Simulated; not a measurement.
Reactions of C₃H₈Se, SMILES `CC[Se]C`.

Calculated with an electronic-structure code (gas phase, PBE0-D4/def2-TZVP geometries, no zero-point term in ΔE). CBS: MP2 limit from def2 TZ/QZ plus the TZ coupled-cluster correction, frozen cores. This one scheme is used for every species. Functionals use def2-TZVPP. B3LYP here is the variant with VWN-RPA as its local correlation; programs differ in this. No spin–orbit coupling; open shells (•) take unrestricted orbitals. def2 core potentials past Kr. For As, In, Se outer-core shells are correlated without core-valence functions, which leaves a few kJ/mol of doubt a bond. Scalar relativity is left out up to krypton. One conformer a species, not always the lowest.

```json
{"reaction": "`CC[Se]C` → `[CH3]`• + `CC[Se]`•", "B3LYP-D4 (kJ/mol)": "276", "B2PLYP (kJ/mol)": "278", "CCSD/CBS(def2) (kJ/mol)": "286", "ωB97X-V (kJ/mol)": "294", "CCSD(T)/CBS(def2) (kJ/mol)": "299"}
{"reaction": "`CC[Se]C` + SiH₄ → `CC[Se][SiH3]` + CH₄", "B3LYP-D4 (kJ/mol)": "-107", "B2PLYP (kJ/mol)": "-105", "CCSD/CBS(def2) (kJ/mol)": "-108", "ωB97X-V (kJ/mol)": "-104", "CCSD(T)/CBS(def2) (kJ/mol)": "-109"}
{"reaction": "`CC[Se]C` + `C=NC` → `C/N=C\\[Se]C` + `CC`", "B3LYP-D4 (kJ/mol)": "-33", "B2PLYP (kJ/mol)": "-30", "CCSD/CBS(def2) (kJ/mol)": "-22", "ωB97X-V (kJ/mol)": "-25", "CCSD(T)/CBS(def2) (kJ/mol)": "-26"}
{"reaction": "`CC[Se]C` + `[SiH3][SeH]` → `C[Se][Se][SiH3]` + `CC`", "B3LYP-D4 (kJ/mol)": "-67", "B2PLYP (kJ/mol)": "-59", "CCSD/CBS(def2) (kJ/mol)": "-55", "ωB97X-V (kJ/mol)": "-55", "CCSD(T)/CBS(def2) (kJ/mol)": "-57"}
{"reaction": "`CC[Se]C` → `C[Se]C` + `[CH2]` (triplet)", "B3LYP-D4 (kJ/mol)": "427", "B2PLYP (kJ/mol)": "425", "CCSD/CBS(def2) (kJ/mol)": "426", "ωB97X-V (kJ/mol)": "445", "CCSD(T)/CBS(def2) (kJ/mol)": "437"}
{"reaction": "`CC[Se]C` → `[CH2]` (triplet) + `CC[SeH]`", "B3LYP-D4 (kJ/mol)": "427", "B2PLYP (kJ/mol)": "425", "CCSD/CBS(def2) (kJ/mol)": "423", "ωB97X-V (kJ/mol)": "444", "CCSD(T)/CBS(def2) (kJ/mol)": "435"}
{"reaction": "`CC[Se]C` → `C[SeH]` + `C=C`", "B3LYP-D4 (kJ/mol)": "102", "B2PLYP (kJ/mol)": "100", "CCSD/CBS(def2) (kJ/mol)": "108", "ωB97X-V (kJ/mol)": "119", "CCSD(T)/CBS(def2) (kJ/mol)": "110"}
{"reaction": "`CC[Se]C` + `OCF` → `C[Se]C(O)F` + `CC`", "B3LYP-D4 (kJ/mol)": "3", "B2PLYP (kJ/mol)": "6", "CCSD/CBS(def2) (kJ/mol)": "9", "ωB97X-V (kJ/mol)": "4", "CCSD(T)/CBS(def2) (kJ/mol)": "8"}
{"reaction": "`CC[Se]C` + `[InH3]` → `C[Se][InH2]` + `CC`", "B3LYP-D4 (kJ/mol)": "-159", "B2PLYP (kJ/mol)": "-161", "CCSD/CBS(def2) (kJ/mol)": "-162", "ωB97X-V (kJ/mol)": "-151", "CCSD(T)/CBS(def2) (kJ/mol)": "-162"}
{"reaction": "`CC[Se]C` + `N[AsH]O` → `CN[AsH]O` + `C[Se]C`", "B3LYP-D4 (kJ/mol)": "29", "B2PLYP (kJ/mol)": "32", "CCSD/CBS(def2) (kJ/mol)": "34", "ωB97X-V (kJ/mol)": "31", "CCSD(T)/CBS(def2) (kJ/mol)": "34"}
```

Largest T1 diagnostic: 0.014, for `[InH3]`.

Wall-clock times of runs on species here (3 to 12 atoms): PBE0-D4/def2-TZVPP single point (22 runs), 0.25 to 14 s each; B3LYP-D4/def2-TZVPP single point (22 runs), 0.4 to 21 s each; wB97X-V/def2-TZVPP single point (22 runs), 0.75 to 29 s each; PBE0-D4/def2-TZVP relaxation (22 runs), 0.85 s to 6.5 min each; CCSD(T)/def2-TZVPP single point (22 runs), 0.55 s to 4.8 min each; PBE0-D4/def2-TZVP vibrational analysis (19 runs), 1.7 s to 7.5 min each. They ran on 2 to 4 threads of various AMD EPYC and Arm Neoverse processors (where recorded). Some hosts were shared, so the times are rough. The program was a development build.
